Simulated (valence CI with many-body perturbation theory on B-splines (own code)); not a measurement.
# Mc⁵⁰⁺ in brief

Method: valence CI with perturbative core correlation (CI+MBPT): five valence electrons over a frozen Dirac-Fock core [Kr] 4d10 4f14, a basis of 11 s, 11 p, 10 d, 8 f, 5 g, 2 h functions for each j, with the one-electron correlation potential Σ1 (screened to all orders), the two-electron term Σ2, the three-electron term Σ3, Breit, model QED; selected single and double excitations, second order for the rest, scaled by the run's own slope (own B-spline code, finite nucleus).

No measured spectrum was set against this ion. As an estimate, large intervals hold to a few tenths of a per cent, small ones and those within an open d or f shell to about a per cent. The list stops below the first excitations out of the core. The start configuration was taken from a lighter ion of the sequence.

Levels are named by their leading jj configuration (3d3/2^4 stands for four electrons in 3d with j = 3/2), which in mixed levels can hold well under half, so a name can repeat and another be missing.

Rates and lifetimes use the calculated energies. Strong lines usually hold to 10 to 20 %, long lifetimes can be off by a factor of two.

**Question.** What is the ground level?

**Answer.** (5s^2 5p1/2^2 5p3/2) J=3/2, composition 49 % 5s2 5p3 2P° + 27 % 5s2 5p3 2D° + 23 % 5s2 5p3 4S°, g = 1.336.

**Question.** Among levels below 3227600 cm⁻¹, which E1 lines absorb most strongly from the ground level?

**Answer.** to (5s^2 5p1/2^2 5d5/2) J=5/2 at 5.185 nm, f = 0.606; to (5s^2 5p1/2^2 5d3/2) J=3/2 at 6.887 nm, f = 0.0472.

**Question.** How well does LS coupling describe the low levels?

**Answer.** Among the lowest 6 levels the leading LS term, summed over configurations, holds 64 % on average. For single configurations the figures are 64 % in LS and 100 % in jj coupling. Terms mix most in the J = 5/2 level at 1928800 cm⁻¹, where the leading one holds 36 %.

**Question.** What is the ionisation energy?

**Answer.** 2198.7 eV.

**Question.** Where does the other parity begin?

**Answer.** At (5s^2 5p1/2^2 5d3/2) J=3/2, 1452100 cm⁻¹.

The run behind this took 61 s of wall time on one thread of AMD EPYC 9R45 (Zen 5). The host was shared with other jobs, which can slow a run.
